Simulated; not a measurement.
Re3+, configuration [Xe] 4f14 5d4. Method: scalar-relativistic Kohn-Sham, PBEsol, spin-polarised, spherical densities, finite nucleus; open shells are filled with parallel spins first (spin-orbit coupling, left out, can overturn this in heavy ions); Fermi nuclear charge, rms radius 5.3698 fm; computed with a radial shooting solver on a logarithmic mesh with Libxc functionals.

Local quantities along the radius. ELF = 1/(1 + alpha^2) is the electron localisation function; alpha = (tau - tau_W)/tau_unif compares the Pauli kinetic energy density with that of the uniform gas (summed over spins); s = |grad rho|/(2 (3 pi^2)^(1/3) rho^(4/3)) is the reduced gradient; 4 pi r^2 rho is in e/bohr. tau is taken from the large components.

r (bohr)    ELF    alpha       s  4 pi r^2 rho
0.001045  0.999  0.02343  0.8657         8.735
0.001207  0.999  0.02419  0.8078         10.85
0.001405  0.999  0.02522  0.7556         13.58
0.001636  0.999  0.02656  0.7116         16.92
0.001889  0.999  0.02817  0.6768         20.73
0.0022    0.999  0.03035  0.6468         25.51
0.00254   0.999  0.03297  0.6242         30.83
0.002957  0.999  0.03654  0.6062         37.32
0.003415  0.998  0.04092  0.5944         44.32
0.003976  0.998  0.04702  0.5873         52.51
0.004629  0.997  0.05523  0.5856         61.36
0.005345  0.996  0.06582  0.5891         70.09
0.006223  0.993  0.08141  0.5982         79.25
0.007187  0.990   0.1024  0.6119         87.34
0.008367  0.982   0.1350  0.6319         94.61
0.00974   0.967   0.1843  0.6567         99.90
0.01125   0.939   0.2560  0.6831         102.5
0.0131    0.878   0.3732  0.7099         102.6
0.01512   0.773   0.5426  0.7264         100.3
0.01761   0.611   0.7986  0.7201         96.36
0.0205    0.448    1.111  0.6707         92.60
0.02367   0.352    1.356  0.5753         91.19
0.02756   0.335    1.408  0.4447         93.92
0.03182   0.398    1.229  0.3387         101.4
0.03705   0.527   0.9481  0.2841         113.5
0.04279   0.651   0.7320  0.2886         126.2
0.04981   0.730   0.6089  0.3337         136.2
0.05799   0.736   0.5988  0.3990         138.3
0.06697   0.666   0.7083  0.4587         131.8
0.07796   0.513   0.9738  0.4835         119.5
0.09004   0.377    1.285  0.4284         109.3
0.1048    0.353    1.352  0.3009         107.2
0.122     0.471    1.060  0.2153         115.0
0.1409    0.629   0.7686  0.2306         124.6
0.1641    0.719   0.6258  0.3183         126.0
0.1895    0.691   0.6694  0.4299         113.0
0.2206    0.508   0.9842  0.5196         89.72
0.2547    0.303    1.517  0.4620         71.30
0.2966    0.295    1.546  0.2465         66.02
0.3452    0.499    1.002  0.1556         72.72
0.3987    0.671   0.7005  0.2183         78.61
0.4642    0.713   0.6338  0.3377         74.33
0.5361    0.651   0.7328  0.4593         60.49
0.6241    0.499    1.002  0.5624         43.01
0.7265    0.359    1.337  0.5794         29.62
0.839     0.347    1.372  0.5137         22.32
0.9768    0.465    1.073  0.4749         18.03
1.128     0.593   0.8285  0.5271         14.76
1.313     0.640   0.7497  0.6543         11.06
1.529     0.593   0.8291  0.8341         7.424
1.766     0.486    1.029   1.054         4.603
2.055     0.345    1.379   1.367         2.519
2.374     0.216    1.905   1.806         1.293
2.763     0.108    2.869   2.550        0.5676
3.192     0.044    4.657   3.755        0.2258
3.715     0.012    8.908   6.114       0.07053
4.325     0.002    20.39   10.99       0.01712
4.995     0.000    54.62   21.21      0.003348
5.815     0.000    197.7   47.79     0.0004158

On this mesh the ELF has minima near r = 0.028, 0.10, 0.30, 0.84 bohr, which separate the shells, and maxima near 0.058 (0.74), 0.16 (0.72), 0.46 (0.71), 1.3 (0.64).

Self-consistent cycle (total energy in hartree, residual of the potential): 1: -16652.24973, 2e+01; 2: -16677.19076, 9e+00; 3: -16682.62906, 1e+00; 4: -16682.52658, 1e+00; 5: -16682.75721, 2e-01; 6: -16682.76790, 8e-02; 7: -16682.76837, 5e-02; 8: -16682.76877, 5e-03; 9: -16682.76878, 3e-04; 10: -16682.76878, 1e-04; 11: -16682.76878, 3e-05; 12: -16682.76878, 2e-06; 13: -16682.76878, 6e-08; 14: -16682.76878, 3e-08; 15: -16682.76878, 4e-09.

Time and hardware: the run behind this took 0.4 s (wall time) on one thread of Arm Neoverse N1. The host was shared with other jobs, which can slow a run.
